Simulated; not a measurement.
Exchange energies: the exact (Fock) value of the Kohn-Sham orbitals and density-functional approximations, as 100 (|E| - |E exact|)/|E exact|, negative where the magnitude is too small. Species: C5+ 1s1; Br2+ [Ar] 3d10 4s2 4p3; Rf3+ [Rn] 5f14 7s1; Eu+ [Xe] 4f7 6s1. All-electron calculation, non-relativistic Kohn-Sham, r2SCAN, spin-polarised, spherical densities, point nucleus; meta-GGA in the generalised Kohn-Sham scheme. Program: a radial shooting solver on a logarithmic mesh with Libxc functionals. Every spin shell is full or empty, so the densities are truly spherical. Functionals are evaluated on that one density, not self-consistently.

\begin{tabular}{lrrrr}
functional & C5+ & Br2+ & Rf3+ & Eu+ \\ \hline
exact (hartree) & -1.87302 & -89.0369 & -527.374 & -230.277 \\
LDA & -14.21 & -5.59 & -3.36 & -4.22 \\
PBE & -2.06 & -0.39 & -0.32 & -0.26 \\
revPBE & -0.60 & -0.19 & -0.25 & -0.15 \\
RPBE & -0.38 & -0.12 & -0.22 & -0.10 \\
OPTX & -0.59 & +0.90 & +2.21 & +1.67 \\
WC & -4.02 & -0.96 & -0.54 & -0.61 \\
SOGGA & -6.54 & -2.54 & -1.61 & -1.92 \\
B86b & -1.12 & +0.10 & -0.01 & +0.13 \\
APBE & -0.53 & +0.46 & +0.20 & +0.41 \\
TPSS & +0.02 & -0.06 & -0.48 & -0.24 \\
revTPSS & +0.01 & -0.77 & -0.87 & -0.80 \\
MS2 & +0.02 & -0.39 & -0.67 & -0.51 \\
Tao-Mo & +0.02 & -0.63 & -0.81 & -0.70 \\
TASK & +0.02 & -2.43 & -1.63 & -1.99 \\
MVS & +0.02 & +0.07 & +0.04 & +0.16 \\
\end{tabular}

Timing: 4 timed runs behind this took 0.06 to 0.37 s of wall time each, on one thread (processor not recorded).
